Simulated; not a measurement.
Results of a calculation; reference values are marked as such.
All-electron atom: Sm I in [Xe] 4f(up 4, down 2) 6s2 (spins set by hand, not the high-spin state).

Code: a radial shooting solver on a logarithmic mesh with Libxc functionals. Model: scalar-relativistic Kohn-Sham, r2SCAN, spin-polarised, spherical densities, finite nucleus; meta-GGA in the generalised Kohn-Sham scheme; Fermi nuclear charge, rms radius 5.0819 fm.

Energy parts (eV):
total: -283751.01
kinetic: 303292.48
electron-nucleus: -690720.37
Hartree: 110091.59
exchange-correlation: -6414.71

Orbitals (lengths in bohr, moments of r in powers of bohr):
[
 {"orbital": "1s up", "occ.": "1", "eigenvalue (eV)": "-46745.42", "<r^2>": "0.0007051"},
 {"orbital": "1s down", "occ.": "1", "eigenvalue (eV)": "-46745.41", "<r^2>": "0.0007051"},
 {"orbital": "2s up", "occ.": "1", "eigenvalue (eV)": "-7659.643", "<r^2>": "0.01111"},
 {"orbital": "2s down", "occ.": "1", "eigenvalue (eV)": "-7659.650", "<r^2>": "0.01111"},
 {"orbital": "2p up", "occ.": "3", "eigenvalue (eV)": "-6829.431", "<r^2>": "0.008921"},
 {"orbital": "2p down", "occ.": "3", "eigenvalue (eV)": "-6829.433", "<r^2>": "0.008921"},
 {"orbital": "3s up", "occ.": "1", "eigenvalue (eV)": "-1686.464", "<r^2>": "0.07404"},
 {"orbital": "3s down", "occ.": "1", "eigenvalue (eV)": "-1685.665", "<r^2>": "0.07400"},
 {"orbital": "3p up", "occ.": "3", "eigenvalue (eV)": "-1425.521", "<r^2>": "0.07422"},
 {"orbital": "3p down", "occ.": "3", "eigenvalue (eV)": "-1424.721", "<r^2>": "0.07417"},
 {"orbital": "3d up", "occ.": "5", "eigenvalue (eV)": "-1072.258", "<r^2>": "0.06278"},
 {"orbital": "3d down", "occ.": "5", "eigenvalue (eV)": "-1071.633", "<r^2>": "0.06271"},
 {"orbital": "4s up", "occ.": "1", "eigenvalue (eV)": "-339.7868", "<r^2>": "0.3788"},
 {"orbital": "4s down", "occ.": "1", "eigenvalue (eV)": "-337.7336", "<r^2>": "0.3786"},
 {"orbital": "4p up", "occ.": "3", "eigenvalue (eV)": "-253.6013", "<r^2>": "0.4277"},
 {"orbital": "4p down", "occ.": "3", "eigenvalue (eV)": "-251.5227", "<r^2>": "0.4275"},
 {"orbital": "4d up", "occ.": "5", "eigenvalue (eV)": "-132.2310", "<r^2>": "0.5225"},
 {"orbital": "4d down", "occ.": "5", "eigenvalue (eV)": "-130.1184", "<r^2>": "0.5230"},
 {"orbital": "4f up", "occ.": "4", "eigenvalue (eV)": "-3.0721", "<r^2>": "1.385"},
 {"orbital": "4f down", "occ.": "2", "eigenvalue (eV)": "-1.2353", "<r^2>": "1.613"},
 {"orbital": "5s up", "occ.": "1", "eigenvalue (eV)": "-45.1724", "<r^2>": "2.235"},
 {"orbital": "5s down", "occ.": "1", "eigenvalue (eV)": "-44.1026", "<r^2>": "2.274"},
 {"orbital": "5p up", "occ.": "3", "eigenvalue (eV)": "-24.4993", "<r^2>": "3.095"},
 {"orbital": "5p down", "occ.": "3", "eigenvalue (eV)": "-23.7474", "<r^2>": "3.159"},
 {"orbital": "6s up", "occ.": "1", "eigenvalue (eV)": "-3.7041", "<r^2>": "21.43"},
 {"orbital": "6s down", "occ.": "1", "eigenvalue (eV)": "-3.6011", "<r^2>": "22.30"}
]

The highest occupied level is 4f down at -1.235 eV. The density falls to 0.001 e/bohr^3 at r = 5.34 bohr. The electron density at the nucleus is 5.566e+05 e/bohr^3 (large components only).

Timing: the calculation behind this needed 0.54 s (wall time) on one thread (processor not recorded).
